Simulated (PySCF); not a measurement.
# A small calculation by hand: chemical shift, span and skew from a shielding tensor

fluoronium with 1 HF (F2H3), SMILES F.[FH2+] (of its parts, which are bonded in the computed structure), charge +1, multiplicity 1. Atoms are numbered in the order given.

```xyz
5

F      0.1098    -1.1471     0.0000
H     -0.6766    -1.6747     0.0000
H      0.0000     0.0000     0.0000
F     -0.1098     1.1471     0.0000
H      0.6766     1.6747     0.0000
```
Charge +1, spin multiplicity 1.

Geometry optimised at ωB97X-D3(BJ)/def2-TZVP.

GIAO shieldings from PBE0/pcSseg-2 (PySCF), non-relativistic, no solvent. The symmetric part of the tensor of F1 has the principal values 327.6, 352.7, 426.7 ppm. The same nucleus in CFCl3 has σ = 165.8 ppm at this level (PySCF, at its B3LYP-D3(BJ)/def2-TZVP geometry).

### Question
Work out the isotropic shielding, the ¹⁹F shift against CFCl3, the span and the skew.

### Answer

σ(iso) = (σ11 + σ22 + σ33)/3 = 369.0 ppm. δ = σ(ref) − σ(iso) = 165.8 − (369.0) = -203.2 ppm.
Span Ω = σ33 − σ11 = 99.1 ppm. Skew κ = 3(σ(iso) − σ22)/Ω = 0.49. Tumbling in solution averages the tensor to δ; in a static solid the shielding alone would spread this spin-1/2 line over Ω.
